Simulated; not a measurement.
The numbers below are computed, except where a source is named.
All-electron atom: U3+ in [Rn] 5f2 7p1 (not the ground configuration).

Level of theory: scalar-relativistic Kohn-Sham, LDA (Slater exchange, Perdew-Wang correlation), spin-polarised, spherical densities, finite nucleus; open shells are filled with parallel spins first (spin-orbit coupling, left out, can overturn this in heavy ions); Fermi nuclear charge, rms radius 5.8571 fm (a radial shooting solver on a logarithmic mesh with Libxc functionals).

Energy parts (hartree):
part                       energy
total                 -27945.7160
kinetic                32808.4983
electron-nucleus      -70605.0906
Hartree                10307.6695
exchange-correlation    -456.7931

Orbitals (lengths in bohr, moments of r in powers of bohr; <r^-3> diverges for s and p1/2; r(max) is where P^2 peaks; r(90%) holds 90 % of the orbital's charge):
orbital  occ.  eigenvalue (hartree)    r(max)  r(90%)  <r^-3>      <r^2>
1s up       1             -4257.962  0.008138  0.0253       -  0.0002623
1s down     1             -4257.961  0.008138  0.0253       -  0.0002623
2s up       1             -797.2319   0.04835  0.0896       -   0.003918
2s down     1             -797.2313   0.04835  0.0896       -   0.003918
2p up       3             -663.3512   0.04128  0.0874   47450   0.003498
2p down     3             -663.3506   0.04128  0.0874   47450   0.003498
3s up       1             -202.1628    0.1368   0.217       -    0.02509
3s down     1             -202.1556    0.1368   0.217       -    0.02509
3p up       3             -164.9754    0.1395   0.228   11510    0.02687
3p down     3             -164.9680    0.1395   0.228   11510    0.02687
3d up       5             -132.5266    0.1140   0.214    1280    0.02237
3d down     5             -132.5206    0.1140   0.214    1280    0.02237
4s up       1             -52.34010    0.3046   0.458       -     0.1159
4s down     1             -52.33450    0.3046   0.458       -     0.1159
4p up       3             -40.18084    0.3255   0.498    3027     0.1352
4p down     3             -40.17562    0.3255   0.498    3026     0.1352
4d up       5             -27.89669    0.3286   0.530   306.8     0.1476
4d down     5             -27.89100    0.3286   0.530   306.8     0.1476
4f up       7             -14.86846    0.2851   0.550   68.49     0.1473
4f down     7             -14.86057    0.2851   0.550   68.49     0.1472
5s up       1             -12.54392    0.6329   0.941       -     0.4970
5s down     1             -12.51834    0.6326   0.940       -     0.4961
5p up       3              -8.76971    0.7033    1.07   720.1     0.6321
5p down     3              -8.73701    0.7028    1.07   722.6     0.6307
5d up       5              -4.78764    0.7961    1.28   59.48     0.8797
5d down     5              -4.74732    0.7950    1.28   59.75     0.8776
6s up       1              -2.84708     1.336    2.04       -      2.316
6s down     1              -2.80402     1.338    2.04       -      2.328
6p up       3              -1.89087     1.578    2.47   129.7      3.366
6p down     3              -1.85512     1.582    2.48   128.0      3.386
5f up       2              -1.21559     1.042    2.10   6.293      2.120
5f down     0              -1.17216     1.041    2.11   6.270      2.142
6d up       0              -0.97234     2.111    3.53   7.150      6.607
6d down     0              -0.94237     2.115    3.51   7.133      6.569
7s up       0              -0.92306     2.960    4.43       -      11.07
7s down     0              -0.88816     2.946    4.44       -      11.05
7p up       1              -0.68899     3.629    5.35   26.63      16.23
7p down     0              -0.65295     3.639    5.44   26.26      16.62
6f up       0              -0.41248     4.100    6.46  0.5309      22.59
6f down     0              -0.38268     4.204    6.76  0.5002      24.42

The highest occupied level is 7p up at -18.748 eV. The configuration is held as typed, so some empty levels lie below it. The density falls to 0.001 e/bohr^3 at r = 4.60 bohr. Summed over all electrons, <r^2> = 63.99 bohr^2, which gives a Langevin (diamagnetic) susceptibility term of -50.7 x 10^-6 cm^3/mol.

Timing: the run behind this took 0.46 s of wall time on one thread (processor not recorded).
